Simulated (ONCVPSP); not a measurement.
# What the settings do to the ONCV potential of mendelevium

Base potential:

* Element: mendelevium (Md)
* Generator: ONCVPSP 4.0.1
* Type: optimised norm-conserving Vanderbilt (ONCV)
* Functional: BLYP
* Relativity: scalar-relativistic
* Frozen core: [Xe] 4f14 5d10
* Valence charge: 23
* Reference configuration: 5f13 6s2 6p6 7s1 (charge +1)
* Partial waves: 6s+7s: rc 2.25 bohr, ncon 4, nbas 8, qcut 6.8 1/bohr, 2 projectors; 6p: rc 1.75 bohr, ncon 4, nbas 9, qcut 5.5 1/bohr, 1 projector; d scattering state at 0.24 Ha: rc 2.25 bohr, ncon 4, nbas 7, qcut 4.3 1/bohr, 2 projectors, debl 3.7 Ha; 5f: rc 1.35 bohr, ncon 3, nbas 8, qcut 10.3 1/bohr, 2 projectors, debl 3.3 Ha
* Local potential: polynomial inside 0.85 bohr (lpopt 5, dvloc0 0 Ha)
* Core correction: Teter function, fcfact 5.25, rcfact 1.8

In the d channel the program set the typed energies aside and used 0.050, 3.750 Ha.

Cutoffs, loose and tight: the cutoffs (Ha) at which the residual kinetic energy of the hardest occupied pseudo-wave falls to 1 and 0.1 mHa per electron. They do not see the model core or the augmentation charge, which bear on the density cutoff. Test errors are all-electron minus pseudo excitation energies from the reference, over the configurations 5f13 6s2 6p6 7s2; 5f13 6s2 6p6 7s0; 5f12 6s2 6p6 7s0; 5f13 6s2 6p6 6d1 7s1. A dash means not determined; rows that change the core or the reference have their own tests. The largest error is taken over the tests solved by every variant that gives reliable tests at all: 5f12 6s2 6p6 7s0; 5f13 6s2 6p6 7s0; 5f13 6s2 6p6 7s2.

A true bound ghost makes a file unfit for plane-wave use even where its test errors are small: the radial tests pick states by their node count and pass the ghost by.

| change | outcome | cutoff, loose | cutoff, tight | bound ghosts | GHOST(+) flags above zero | largest test error (meV) |
| --- | --- | --- | --- | --- | --- | --- |
| base | generated, projector energies reset by the program | 50 Ha | 119 Ha | s, p, d | s, f | +24 |
| core correction Teter function, fcfact 5.25, rcfact 0.94 | generated, projector energies reset by the program | 50 Ha | 119 Ha | s, p, d | s, f | +66 |
| core correction Teter function, fcfact 5.25, rcfact 1.1 | generated, projector energies reset by the program | 50 Ha | 119 Ha | s, p, d | s, f | +64 |
| core correction Teter function, fcfact 5.25, rcfact 1.22 | generated, projector energies reset by the program | 50 Ha | 119 Ha | s, p, d | s, f | +63 |
| core correction Teter function, fcfact 5.25, rcfact 1.34 | generated, projector energies reset by the program | 50 Ha | 119 Ha | s, p, d | s, f | +60 |
| core correction Teter function, fcfact 5.25, rcfact 1.46 | generated, projector energies reset by the program | 50 Ha | 119 Ha | s, p, d | s, f | +57 |
| core correction Teter function, fcfact 5.25, rcfact 1.54 | generated, projector energies reset by the program | 50 Ha | 119 Ha | s, p, d | s, f | +54 |
| core correction Teter function, fcfact 5.25, rcfact 1.7 | generated, projector energies reset by the program | 50 Ha | 119 Ha | s, p, d | s, f | +40 |
| core correction Teter function, fcfact 5.25, rcfact 1.82 | generated, projector energies reset by the program | 50 Ha | 119 Ha | s, p, d | s, f | +20 |
| core correction Teter function, fcfact 5.25, rcfact 1.92 | generated, projector energies reset by the program | 50 Ha | 119 Ha | s, p, d | s, f | -16 |
| core correction Teter function, fcfact 5.25, rcfact 2.02 | generated, projector energies reset by the program | 50 Ha | 119 Ha | s, p, d | s, f | -42 |

Reading the sweep of the rcfact (base included, trends over the rows without a ghost): Bound ghosts are found at 0.94, 1.1, 1.22, 1.34, 1.46, 1.54, 1.7, 1.8, 1.82, 1.92, 2.02. Every judged row has one, so this setting neither creates nor removes them.

Cost: 11 timed runs behind this took 7.3 to 8.5 s of wall time each (median 7.5 s), on one thread (processor not recorded).
